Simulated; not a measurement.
One start relaxed at several levels (unnamed code in def2-TZVP; the program runs unrestricted): [Si(Me)2]+, multiplicity 2.

```xyz
9

Si    -0.0323     0.0059     1.2533
C      0.5527     1.3836     0.0065
H      0.1004     2.2886     0.2093
H      0.4282     1.0695    -0.9999
H      1.6941     1.5004     0.1374
C     -0.5753    -1.3693     0.0257
H      0.2268    -1.7973    -0.4748
H     -1.2283    -0.9528    -0.7274
H     -1.1663    -2.1287     0.5699
```
Charge +1, spin multiplicity 2.

Bonds are judged by distance (1.2 times the sum of covalent radii, 1.32 for bridging hydrogen, 1.5 where pieces are held stiffly; atoms across a flat four-ring of two O, N, S or halogen bridges, and doubly bridged s-block atoms, are not joined).

The multiplicity alone is fixed; the levels may sit in different spatial states.

| level | first stationary point | lowering from it (kcal/mol) | final structure | point group | C–Si bonds (Å) | C–H bonds (Å) | lowest mode (cm⁻¹) | rough cost (core-s, shared machine) |
|---|---|---|---|---|---|---|---|---|
| PBE | minimum | 0.0 | same bonds, bent, 121° | C2 | 1.845 | 1.097 to 1.108 | 53 | 200 |
| r2SCAN | minimum | 0.0 | same bonds, bent, 121° | C2 | 1.830 | 1.090 to 1.101 | 60 | 300 |
| B3LYP (VWN5) | minimum | 0.0 | same bonds, bent, 121° | C1 | 1.844 | 1.089 to 1.100 | 47 | 300 |
| PBE0 | minimum | 0.0 | same bonds, bent, 121° | C2 | 1.833 | 1.090 to 1.101 | 57 | 300 |

No other multiplicity that converged ends lower. At the end point <S²> = 0.75.
